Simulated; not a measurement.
Program: an electronic-structure code. Geometries: PBE0-D4/def2-TZVP. ΔE: electronic, gas phase. CCSD(T)/CBS adds triple-zeta CCSD(T) − MP2 to the extrapolated MP2 energy (def2 sets, frozen cores). This one scheme is used for every species. Functionals use def2-TZVPP. For Se outer-core shells are correlated without core-valence functions, which leaves a few kJ/mol of doubt a bond. Scalar relativity is left out up to krypton. One conformer a species, not always the lowest.

Reaction (ligand exchange at a B–Se bond): `C[Se]B(Cl)Cl` + `N=C=O` → `O=C=NB(Cl)Cl` + `C[SeH]`

Problem. Is it downhill or uphill in electronic energy at CCSD(T)/CBS, and by how much? (An estimate is asked.)

Solution. Computed: Downhill: ΔE = -0.19 eV.

Problem. What do these levels give: PBE-D4, BHLYP-D4, PBE-QIDH, r2SCANh, r2SCAN0, CAM-B3LYP, CCSD/def2-SVP, CCSD(T)/def2-SVP, HF/def2-TZVPP, SCS-MP2/def2-TZVPP, HF/def2-QZVPP, HF/CBS(def2)? (Estimate.)

Solution. Computed: PBE-D4 -0.19, BHLYP-D4 -0.35, PBE-QIDH -0.24, r2SCANh -0.26, r2SCAN0 -0.28, CAM-B3LYP -0.40, CCSD/def2-SVP -0.45, CCSD(T)/def2-SVP -0.41, HF/def2-TZVPP -0.53, SCS-MP2/def2-TZVPP -0.26, HF/def2-QZVPP -0.54, HF/CBS(def2) -0.54 eV.

Largest T1 diagnostic among the species: 0.018.

From r2SCAN to r2SCAN0 (25 % exact exchange), in def2-TZVPP and without D4, ΔE moves by −0.03 eV. Leaving LDA and LC-ωPBE aside and taking each functional with its dispersion term where it has one, the values, not all of them listed here, spread over 0.18 eV, from CAM-B3LYP-D4 to revPBE-D4.

Wall times of runs on species here (4 to 8 atoms): revPBE-D4/def2-TZVPP single point (4 runs), 1 to 1.8 s each; CCSD(T)/def2-SVP single point (4 runs), 0.55 to 5.5 s each; MP2/def2-QZVPP single point (3 runs), 9.5 to 17 s each; PBE0-D4/def2-TZVP vibrational analysis (4 runs), 16 s to 2.1 min each. They ran on 2 to 4 threads of Arm Neoverse V2 (where recorded). Some hosts were shared, so the times are rough. The program was a development build.
